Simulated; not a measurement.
Spin states of H2P (charge +1) ([PH2+]). Each multiplicity (1, 3) was relaxed separately, from its own PBE0/def2-TZVP geometry; that of the singlet:

```xyz
3

P     -0.0177     0.6533     0.0037
H     -1.0293    -0.3548    -0.0015
H      1.0470    -0.2985    -0.0023
```

Charge 1. Energies are electronic, without zero-point terms. Only these multiplicities were tried. The multiplicity alone is fixed; the spatial state is the one that the search reached.

Results with frozen-core CCSD(T)/def2-TZVP (unrestricted):

```
state                          ΔE (kcal/mol)  <S²> of the reference  point group     bonding  Hessian
-----------------------------  -------------  ---------------------  -----------  ----------  -------
broken-symmetry M_S = 0 state            0.0                   0.43          C2v  same bonds  minimum
triplet                                 16.8                   2.01          C2v  same bonds  minimum
```

- broken-symmetry M_S = 0 state: Bonds (Å): P1–H2 1.424, P1–H3 1.424; angles (°): H2–P1–H3 92.5.
- triplet: Distances (Å): P1–H2 1.412, P1–H3 1.412; angles (°): H2–P1–H3 122.0.

broken-symmetry M_S = 0 state: With <S²> = 0.43 for the reference, this M_S = 0 solution mixes singlet and triplet and is not a pure singlet.
broken-symmetry M_S = 0 state: The T1 diagnostic is 0.115, a warning sign for a single-reference method.
